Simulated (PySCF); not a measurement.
Intended: C2H10AlNSi, singlet, geometry from GFN2-xTB (such geometries of metal compounds can be far from the true shape), WB97X/6-31G run with PySCF.

The PySCF input:
```python
from pyscf import gto, scf, dft

mol = gto.M(
    atom='''
Si    2.26618812   -0.40365593    0.41048754
N     0.75492112    0.45338463    0.38716179
Al   -0.94662847    0.17054744   -0.17102809
C    -1.40010049   -1.57205307   -1.01714808
C    -2.21925382    1.67602190    0.13142104
H     2.71932942   -0.56504582    1.80063674
H     2.03951826   -1.70303067   -0.21977979
H     3.27890229    0.36885267   -0.32532433
H     0.85845648    1.37312553    0.80792455
H    -2.45504656   -1.65409242   -1.29495963
H    -0.81379411   -1.74153533   -1.92580106
H    -1.17567190   -2.41037302   -0.35015183
H    -3.21247466    1.46511481   -0.27494287
H    -2.35238732    1.89700980    1.19557010
H    -1.87561719    2.60653517   -0.33240260
''',
    basis='6-31g',
    verbose=4,
)

mf = dft.RKS(mol)
mf.xc = 'wb97x'
mf.omega = 0
mf.kernel()
```

Output, abridged:

```
PySCF version 2.14.0

[INPUT] verbose = 4
[INPUT] num. atoms = 15
[INPUT] num. electrons = 56
[INPUT] charge = 0
[INPUT] spin (= nelec alpha-beta = 2S) = 0
[INPUT] symmetry False subgroup None
[INPUT] Mole.unit = angstrom
[INPUT] Symbol           X                Y                Z      unit          X                Y                Z       unit  Magmom
[...]
nuclear repulsion = 265.573775472363
number of shells = 49
number of NR pGTOs = 198
number of NR cGTOs = 73
basis = 6-31g
ecp = {}

******** <class 'pyscf.dft.rks.RKS'> ********
method = RKS
initial guess = minao
damping factor = 0
level_shift factor = 0
DIIS = <class 'pyscf.scf.diis.CDIIS'>
diis_start_cycle = 1
diis_space = 8
diis_damp = 0
SCF conv_tol = 1e-09
SCF conv_tol_grad = None
SCF max_cycles = 50
direct_scf = True
direct_scf_tol = 1e-13
XC library pyscf.dft.libxc version 7.1.2
    S. Lehtola, C. Steigemann, M. J. T. Oliveira, and M. A. L. Marques,  SoftwareX 7, 1–5 (2018)
XC functionals = wb97x
    J.-D. Chai and M. Head-Gordon,  J. Chem. Phys. 128, 084106 (2008)
radial grids:
    Treutler-Ahlrichs [JCP 102, 346 (1995); DOI:10.1063/1.469408] (M4) radial grids

becke partition: Becke, JCP 88, 2547 (1988); DOI:10.1063/1.454033
pruning grids: <function nwchem_prune>
grids dens level: 3
symmetrized grids: False
atomic radii adjust function: <function treutler_atomic_radii_adjust>
small_rho_cutoff = 0
Set gradient conv threshold to 3.16228e-05
Initial guess from minao.
tot grids = 178584
init E= -710.989259864712
[...]
cycle= 1 E= -711.536254352176  delta_E= -0.547  |g|= 0.815  |ddm|= 3.47
[...]
cycle= 2 E= -711.698448276505  delta_E= -0.162  |g|= 0.324  |ddm|= 0.975
[...]
cycle= 3 E= -711.726493435994  delta_E= -0.028  |g|= 0.0612  |ddm|= 0.312
[...]
cycle= 4 E= -711.728144581934  delta_E= -0.00165  |g|= 0.0106  |ddm|= 0.117
[...]
cycle= 5 E= -711.728195414842  delta_E= -5.08e-05  |g|= 0.00227  |ddm|= 0.0204
[...]
cycle= 6 E= -711.728198324598  delta_E= -2.91e-06  |g|= 0.000416  |ddm|= 0.00597
[...]
cycle= 7 E= -711.728198447354  delta_E= -1.23e-07  |g|= 7.44e-05  |ddm|= 0.00116
[...]
cycle= 8 E= -711.728198451392  delta_E= -4.04e-09  |g|= 1.76e-05  |ddm|= 0.000178
[...]
cycle= 9 E= -711.728198451624  delta_E= -2.32e-10  |g|= 3.42e-06  |ddm|= 5.17e-05
[...]
Extra cycle  E= -711.728198451635  delta_E= -1.11e-11  |g|= 1.56e-06  |ddm|= 5.97e-06
converged SCF energy = -711.728198451635
```

Q: Why isn't this the intended calculation, and what should change?

A: mf.omega = 0 was set on a range-separated functional. The run ends without an error, but with the wrong result: -711.72820 Eh against -668.79417 Eh for the correct input (-42.93 Eh). Mend: drop the line.
```diff
 mf.xc = 'wb97x'
-mf.omega = 0
 mf.kernel()
```
